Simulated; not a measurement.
Values are calculated unless marked as measured or tabulated.
All-electron atom: the neptunium ion Np73+ in [Ar] 3d2 (the NIST ground configuration). Code: a radial shooting solver on a logarithmic mesh with Libxc functionals. Model: scalar-relativistic Kohn-Sham, LDA (Slater exchange, Perdew-Wang correlation), spin-polarised, spherical densities, point nucleus; open shells are filled with parallel spins first (spin-orbit coupling, left out, can overturn this in heavy ions).

Normalised radial functions P(r) = r R(r), r in bohr:

r	2p down
0.001535	0.0819
0.001936	0.1183
0.002442	0.1705
0.003079	0.2451
0.003883	0.3507
0.004897	0.4985
0.006176	0.7024
0.007788	0.9776
0.009822	1.3389
0.01249	1.8123
0.01575	2.3604
0.01986	2.9653
0.02504	3.5577
0.03158	4.0264
0.03983	4.2329
0.05023	4.0554
0.06335	3.4575
0.07989	2.5462
0.1007	1.5605
0.1271	0.7597
0.1602	0.2770
0.2037	0.0665
0.2569	0.0105
0.324	0.0009
0.4086	0.0000
0.5152	0.0000
0.6498	0.0000
0.8195	0.0000

2p down: eigenvalue -24436 eV, 0 radial nodes, <r> = 0.0523 bohr, 90 % of the charge inside 0.0854 bohr.

The calculation behind this needed 0.14 s on one thread (processor not recorded).
